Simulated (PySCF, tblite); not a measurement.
Isomers of C5H10P2S, one GFN2-xTB conformer each. Single-point energies are computed at PBE0/pcSseg-1 (PySCF, gas phase, no added dispersion term), electronic only.

```json
{"SMILES": "C=C[P@@H](=S)/C=C/PC", "GFN2-xTB relative energy (kcal/mol)": "2.0"}
{"SMILES": "CC[P@@H](=S)C#CPC", "GFN2-xTB relative energy (kcal/mol)": "0.0"}
```

Conformers: `[CH2:1]=[CH:2][P@@H:3](=[S:4])/[CH:5]=[CH:6]/[PH:7][CH3:8]` with C1–C2–P3–S4 -4°, C2–P3–C5–C6 -129°, C5–C6–P7–C8 134°; `[CH3:1][CH2:2][P@@H:3](=[S:4])[C:5]#[C:6][PH:7][CH3:8]` with C1–C2–P3–S4 178°.

Q: What does PBE0/pcSseg-1 give for the same structures?

A: 
```csv
SMILES,PBE0/pcSseg-1 E (Eh),PBE0/pcSseg-1 (kcal/mol),GFN2-xTB (kcal/mol),point group
C=C[P@@H](=S)/C=C/PC,-1276.70037,0.0,2.0,C1
CC[P@@H](=S)C#CPC,-1276.69030,6.3,0.0,C1
```

GFN2-xTB puts CC[P@@H](=S)C#CPC lowest instead. As drawn, the lower has a C=C bond outside aromatic rings, which the higher lacks; the higher has a C≡C bond, which the lower lacks.

Q: Which frontier levels, dipoles and rotational constants go with these structures?

A: 
| SMILES | HOMO (eV, PBE0/pcSseg-1) | LUMO (eV) | dipole (D) | A, B, C (MHz) |
| --- | --- | --- | --- | --- |
| C=C[P@@H](=S)/C=C/PC | -6.74 | -1.26 | 2.76 | 2261, 533.1, 466.2 |
| CC[P@@H](=S)C#CPC | -6.55 | -0.96 | 3.60 | 1618, 564.1, 447.0 |

Q: What happens when harmonic zero-point energies from GFN2-xTB frequencies are added?

A: 
| SMILES | ZPE (kcal/mol) | electronic (kcal/mol) | with ZPE (kcal/mol) |
| --- | --- | --- | --- |
| C=C[P@@H](=S)/C=C/PC | 81.6 | 0.0 | 0.0 |
| CC[P@@H](=S)C#CPC | 82.5 | 6.3 | 7.3 |

The zero-point energies span 0.9 kcal/mol. The order is unchanged.

Of two of the runs behind this (PBE0/pcSseg-1 NMR shielding; inputs of 18 atoms), the shorter took 44 s of wall time and the longer 77 s, on one thread (processor not recorded).
